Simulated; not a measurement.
All-electron atom: Lr1.25+ in [Rn] 5f14 6d0.75 7s1 (fractional occupations, a model configuration).

Method: Dirac Kohn-Sham, LDA (Slater exchange, Perdew-Wang correlation), spin-unpolarised, spherical densities, point nucleus; open shells are shared between the two j in proportion to 2j + 1; computed with a radial shooting solver on a logarithmic mesh with Libxc functionals.

Energy parts (Ry):
part                        energy
total                  -75533.4289
kinetic                100410.7157
electron-nucleus      -202390.6856
Hartree                 27599.8656
exchange-correlation    -1153.3246

Orbitals (lengths in bohr, moments of r in powers of bohr; <r^-3> diverges for s and p1/2; r(max) is where P^2 peaks; r(90%) holds 90 % of the orbital's charge):
orbital  occ.  eigenvalue (Ry)  <r^-3>    r(max)  r(90%)       <r^4>
1s1/2       2        -11300.12       -  0.006456  0.0214   1.036e-07
2s1/2       2        -2208.042       -   0.04034  0.0751  0.00001319
2p1/2       2        -2135.274       -   0.02770  0.0643   7.267e-06
2p3/2       4        -1632.613   53660   0.03821  0.0801  0.00001721
3s1/2       2        -576.8938       -    0.1149   0.183   0.0004706
3p1/2       2        -544.1231       -    0.1056   0.175   0.0003909
3p3/2       4        -424.9023   14000    0.1262   0.204   0.0007296
3d3/2       4        -375.9824    2522   0.09606   0.181   0.0004478
3d5/2       6        -353.6871    1800    0.1013   0.189   0.0005297
4s1/2       2        -156.6037       -    0.2546   0.380    0.009076
4p1/2       2        -141.4394       -    0.2498   0.380    0.008994
4p3/2       4        -108.6274    3928    0.2885   0.436     0.01557
4d3/2       4        -85.49210   680.9    0.2747   0.436     0.01531
4d5/2       6        -79.79210   470.4    0.2852   0.451     0.01762
4f5/2       6        -49.27665   123.8    0.2363   0.440     0.01577
4f7/2       8        -47.66515   113.9    0.2407   0.448     0.01685
5s1/2       2        -37.18731       -    0.5144   0.754      0.1429
5p1/2       2        -30.83454       -    0.5237   0.781      0.1634
5p3/2       4        -22.06158    1042    0.5998   0.899      0.2883
5d3/2       4        -12.98052   156.5    0.6307   0.996      0.4302
5d5/2       6        -11.70144   105.6    0.6541    1.04      0.5068
6s1/2       2         -5.87314       -     1.071    1.67       3.428
6p1/2       2         -3.94664       -     1.155    1.88       5.469
6p3/2       4         -2.58356   146.9     1.381    2.31       12.46
5f5/2       6         -1.62900   15.83    0.7564    1.55       2.873
5f7/2       8         -1.43358   14.02    0.7731    1.62       3.472
7s1/2       1         -0.95657       -     2.748    4.53       179.8
6d3/2     0.3         -0.74529   8.567     1.936    3.93       101.7
6d5/2    0.45         -0.67935   5.236     2.077    4.21       133.1

The highest occupied level is 6d5/2 at -9.243 eV. Summed over all electrons, <r^2> = 64.70 bohr^2, which gives a Langevin (diamagnetic) susceptibility term of -51.2 x 10^-6 cm^3/mol.

Timing: the calculation behind this took 0.19 s on one thread (processor not recorded).
